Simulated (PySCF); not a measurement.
# Structure revision by computed shifts

A compound C₃H₁₁NOSi₂ gives the data below (simulated from a calculation) and was assigned the structure `N[Si@@H](O[SiH3])C1CC1`.

$^{13}$C{$^{1}$H} NMR (computed): δ 43.2 (CH2), 15.5 (CH2), -1.0 (CH2).

$^{1}$H NMR (400 MHz, computed): δ 5.04 (m, 1H), 4.53 (m, 1H), 4.25 (m, 1H), 3.39 (m, 1H), 3.36 (m, 1H), 1.35 (br s, 1H), 0.96 (m, 1H), 0.95 (br s, 1H), 0.70 (m, 1H), -0.12 (m, 1H), -0.16 (m, 1H).

Calculated, not measured (PySCF 2.14.0 with density-fitted response routines): GIAO PBE0/pcSseg-1 shieldings, geometry: GFN2-xTB. No relativistic terms, isolated molecule, a single conformation.

References, each an isolated molecule treated in the same way: $^{1}$H (σ = 31.72 ppm), $^{13}$C (σ = 186.93 ppm) vs TMS.

Question: Compare with the shifts computed for the proposed structure, pairing carbons in order of shift.

Answer: Atoms are numbered as in `[NH2:1][Si@@H:2]([O:3][SiH3:4])[CH:5]1[CH2:6][CH2:7]1`; H(Xn) means a hydrogen on atom n.

| atom | computed for proposal | given list | difference |
| --- | --- | --- | --- |
| C6 | 1.1 | 43.2 | -42.1 |
| C5 | -0.6 | 15.5 | -16.1 |
| C7 | -0.7 | -1.0 | +0.3 |

The rms difference is 26.0 ppm and the largest -42.1 ppm at C6 (three-membered-ring carbon). The carbon types in order of shift don't match either: CH2, CH, CH2 for the proposal against CH2, CH2, CH2 in the data. The proposal doesn't fit.

Question: Which isomer fits?

Answer: `O[Si@@H]1C[SiH2]CCN1`.

- Carbon types of the structure: 3 × CH2, leaving 5 H on heteroatoms.
- δC -1.0: sp3 CH2 bonded to 2 Si; an electropositive neighbour leaves it electron-rich and shielded.
- δH 3.39, 3.36: hydrogen on an sp3 CH2 bonded to N; its carbon carries N, which withdraws density.
- δH 1.35: hydrogen on an oxygen bonded to Si; labile proton, position sensitive to the medium.
- δH -0.12, -0.16: hydrogen on an sp3 CH2 bonded to 2 Si; an electropositive neighbour shields it, as in TMS itself.

Other isomers checked: C=C(C)[Si@H](N)O[SiH3] (rms 93.2 ppm).

The data come from this structure; uniqueness wasn't tested.

OH/NH shifts are gas-phase values; hydrogen bonding in solution moves them, usually downfield. Shifts are as computed. Against solution values, carbons near 30 ppm lie about +3 ppm off and those near 130 ppm about +5 ppm. Of 1309 compounds with measured shifts, 239 miss one by over three times the rms of a fit or turn the order of signals round; such compounds aren't used in these exercises. Multiplicities follow the n + 1 count of equivalent neighbours, as no J values were calculated; m marks all less simple cases, F and P coupling included.

Time and hardware: 3 timed runs behind this (PBE0/pcSseg-1 NMR shielding; inputs of 18 atoms) needed 34 to 61 s of wall time each, on one thread of Arm Neoverse N1 or Arm Neoverse V1. The hosts were shared with other jobs, which can slow a run.
